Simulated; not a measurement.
Consider the ligand exchange at the Si–C bond: `N[SiH](F)[CH2][AlH2]` + HBr → `N[SiH](F)Br` + `[CH3][AlH2]`.

Isolated molecules relaxed with PBE0-D4/def2-TZVP; ΔE leaves out vibrations. CBS: MP2 limit from def2 TZ/QZ plus the TZ coupled-cluster correction, frozen cores. This one scheme is used for every species. Functionals use def2-TZVPP. B3LYP here is the variant with VWN-RPA as its local correlation; programs differ in this. For Br outer-core shells are correlated without core-valence functions, which leaves a few kJ/mol of doubt a bond. Scalar relativity is left out up to krypton. Each species was taken in one conformer, which may not be the lowest. Close contacts that the SMILES don't draw, and that count in the energies: Al···F 2.03 Å in `N[SiH](F)[CH2][AlH2]`.

| level | ΔE (kJ/mol) |
| --- | --- |
| PBE0-D4 | -53.7 |
| B3LYP-D4 | -58.3 |
| B2PLYP | -60.6 |
| CCSD/CBS(def2) | -59.1 |

(1) What does CCSD(T)/CBS give? (An estimate is asked.)

Largest T1 diagnostic among the species: 0.011.

## Answers

(1) Computed: -55.4 kJ/mol. The listed levels differ from it by 1.7, -2.9, -5.2, -3.7 kJ/mol.

In def2-TZVPP, CCSD(T) changes the Hartree–Fock value by +28.8 kJ/mol (the triples alone add +3.7 kJ/mol) and MP2 changes it by +24.3 kJ/mol. The D4 term adds +5.5 kJ/mol with B3LYP and +3.3 kJ/mol with PBE0; it sums over pairs of atoms, weighted by their polarisabilities, and B3LYP, whose exchange is more repulsive, gets the larger term.

CCSD(T)/CBS has its own doubt, a few kJ/mol and more with outer-core shells, so smaller differences from it don't rank the levels.

Wall-clock times of runs on species here (2 to 12 atoms): PBE0-D4/def2-TZVPP single point (4 runs), 0.5 to 3.3 s each on 2 to 4 threads; B3LYP-D4/def2-TZVPP single point (4 runs), 0.55 to 4.4 s each on 2 to 4 threads; PBE0-D4/def2-TZVP relaxation (4 runs), 2.5 to 77 s each on 2 to 4 threads; PBE0-D4/def2-TZVP vibrational analysis (3 runs), 3.5 s to 1.9 min each on 2 threads. They ran on AMD EPYC 7R13 or AMD EPYC 9R45 (where recorded). Some hosts were shared with other jobs. The program was a development build.
